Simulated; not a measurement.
## Isomers

Structures of C2H5OSi (charge +1), singlet, relaxed at PBE0-D4/def2-TZVP (vibrations not checked; lower isomers may exist, and structures with a doubtful reference or unclear bonds are left out). Program: an electronic-structure code. Basis: def2-TZVPP. Cores are frozen in the correlated methods. B3LYP uses VWN-RPA correlation.

Q: Rank them by CCSD(T) energy, lowest first, and give each one's height above the lowest. Links in brackets join atoms within 1.22 times the sum of their covalent radii (1.1 for two metals). (To be estimated.)
A.
C₂H₅OSi ([CH2][C]1[OH][SiH2]1), total charge +1
```
9
angstrom
C -1.5661 -0.4899 0.7335
C -0.3291 -0.1780 0.4605
Si 1.3774 0.3487 0.3707
O 0.3503 -0.4382 -0.8930
H -2.2194 -0.9879 0.0251
H -1.9585 -0.2382 1.7129
H 1.7212 1.7150 -0.0385
H 2.4161 -0.5589 0.8756
H 0.4296 -1.3752 -1.1414
```
B.
C₂H₅OSi ([CH2][CH][SiH][OH]), total charge +1
```
9
angstrom
C 0.4204 1.0215 -1.3601
C 0.0996 0.6488 -0.1106
Si 0.1929 -1.0970 0.2285
O -0.1674 -1.6208 1.6710
H 0.7204 0.3113 -2.1272
H -0.1982 1.3690 0.6450
H 0.3946 2.0638 -1.6650
H 0.5989 -2.0586 -0.8098
H -0.1600 -2.5302 1.9895
```
C.
C₂H₅OSi ([CH][C][SiH2][OH2]), total charge +1
```
9
angstrom
C -1.4739 0.5951 -1.7891
O 1.4582 0.0627 0.7674
C -0.9569 0.1489 -0.7946
Si -0.2723 -0.5482 0.6885
H -1.9343 0.9901 -2.6711
H 2.1456 -0.2978 0.1853
H 1.6561 0.9863 0.9890
H 0.0094 -1.9887 0.6517
H -0.7618 0.0201 1.9507
```
D.
C₂H₅OSi ([O][C][CH2][SiH3]), total charge +1
```
9
angstrom
O 2.6955 0.1181 -1.3373
C 1.7233 0.4205 -0.8747
C 0.5121 0.7291 -0.2717
Si -0.2162 -0.8176 0.7552
H -0.2067 1.0050 -1.0544
H 0.6697 1.5695 0.4169
H 0.8112 -1.1070 1.7729
H -0.3892 -1.8841 -0.2486
H -1.4681 -0.2412 1.2770
```

A: Computed: B (0.00 kcal/mol), D (23.56 kcal/mol), C (28.93 kcal/mol), A (48.13 kcal/mol). Heights count from the lowest.

Q: Do PBE-D4, r2SCAN-D4, PBE0-D4, B3LYP-D4, wB97M-V, HF, MP2 give the same order? (Judge from chemistry; the calculation decides.)

A: Computed: All do.

The T1 diagnostic stays at or below 0.016.

For scale, one of the runs: CCSD(T)/def2-TZVPP, 205 basis functions, launched by `dft run in.yaml --threads 2 --pin off --events-out ev --progress --plain --max-ram 4352MiB`. The run took 66 s on 2 CPU threads of an Arm Neoverse V1 (shared host), with 2.6 GiB of host memory at its peak.
